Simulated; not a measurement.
Question: Cf, 98 electrons, occupied as [Rn] 5f10 6d2 (not the ground configuration). All-electron calculation, scalar-relativistic Kohn-Sham, PBE, spin-polarised, spherical densities, point nucleus; open shells are filled with parallel spins first (spin-orbit coupling, left out, can overturn this in heavy ions). Program: a radial shooting solver on a logarithmic mesh with Libxc functionals. Some entries of the table are withheld. Estimate them.

orbital,occ.,eigenvalue (eV),<r^2> (bohr^2)
1s down,1,-135835.7,0.0002169
1s up,1,-135835.7,0.0002169
2s up,1,-26030.46,0.003215
2s down,1,-26030.43,0.003215
2p up,3,-21065.30,0.002992
2p down,3,-21065.28,0.002992
3s up,1,-6701.888,0.02063
3s down,1,-6701.387,0.02063
3p up,3,-5345.471,0.02279
3p down,3,-5344.938,0.02278
3d up,5,-4291.538,0.01909
3d down,5,-4291.114,0.01909
4s up,1,-1768.172,0.09394
4s down,1,-1767.846,0.09395
4p up,3,-1326.825,0.1119
4p down,3,-1326.558,0.1119
4d up,5,-925.5749,0.1212
4d down,5,-925.2742,0.1211
4f up,7,-514.7101,0.1159
4f down,7,-514.2277,0.1158
5s up,1,-402.5920,0.3878
5s down,1,-401.0488,0.3868
5p up,3,-262.5091,0.5000
5p down,3,-260.5255,0.4984
5d up,5,-126.8879,0.6793
5d down,5,-124.5571,0.6775
6s up,1,-56.6193,1.891
6s down,1,-54.3527,1.905
6p up,3,(1),(2)
6p down,3,(3),(4)
5f up,7,-4.5102,1.827
5f down,3,-2.1495,1.947
6d up,2,-1.1153,21.49

Answer: 
(1) 6p up eigenvalue (eV): -24.3936
(2) 6p up <r^2> (bohr^2): 3.125
(3) 6p down eigenvalue (eV): -22.5034
(4) 6p down <r^2> (bohr^2): 3.171

Time and hardware: the run behind this took 0.41 s of wall time on one thread of Arm Neoverse V2. The host was shared, so the time is rough.
